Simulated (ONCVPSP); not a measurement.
BLYP ONCV dataset for Cm (Z = 96), scalar-relativistic all-electron reference.

```
Element                 : Cm (Z = 96)
Generator               : ONCVPSP 4.0.1
Type                    : optimised norm-conserving Vanderbilt (ONCV)
Functional              : BLYP
Relativity              : scalar-relativistic
Frozen core             : [Xe] 4f14 5d10
Valence charge          : 18
Reference configuration : 5f7 6s2 6p6 (charge +3)
Partial waves           : 6s: rc 1.30 bohr, ncon 4, nbas 8, qcut 4.8 1/bohr, 2 projectors, debl 1.5 Ha; 6p: rc 1.65 bohr, ncon 4, nbas 8, qcut 5 1/bohr, 1 projector; d scattering state at 0.03 Ha: rc 1.75 bohr, ncon 4, nbas 8, qcut 5.7 1/bohr, 2 projectors, debl 0.5 Ha; 5f: rc 1.70 bohr, ncon 5, nbas 8, qcut 8.5 1/bohr, 2 projectors, debl 3.2 Ha
Local potential         : polynomial inside 0.90 bohr (lpopt 3, dvloc0 0 Ha)
Core correction         : none
```

In the s channel the program set the typed energies aside and used -2.937, 0.250 Ha. In the d channel the program set the typed energies aside and used 0.050, 0.550 Ha.

All-electron outer shells of the reference configuration (BLYP, scalar-relativistic, ld1.x):

| shell | level (eV) | outermost node (bohr) | outermost maximum (bohr) |
| --- | --- | --- | --- |
| 6p | -49.47 | 0.82 | 1.47 |
| 5f | -30.49 | 0.40 | 0.91 |

Q: Does the generator finish with these settings?

A: Yes, a potential is produced and its reference levels are reproduced.

Q: Estimate the cutoffs (Ha) at which the residual kinetic energy of the hardest occupied pseudo-wave falls to 1 and 0.1 mHa per electron.

A: 73 Ha and 97 Ha.

Q: Does the potential have ghost states?

A: Ghosts flagged at negative energy: s at -296.5 eV, p at -221.1 eV, f at -655.8 eV; GHOST(+) flagged for d at 14.8 eV. A true bound ghost makes a file unfit for plane-wave use.

Its largest configuration-test error is +33 meV (5f7 6s2 6p6 6d1 7s1). 2 of 4 tests not solved or not reliable.

The ONCVPSP run behind this took 6.1 s (wall time) on one thread (processor not recorded).
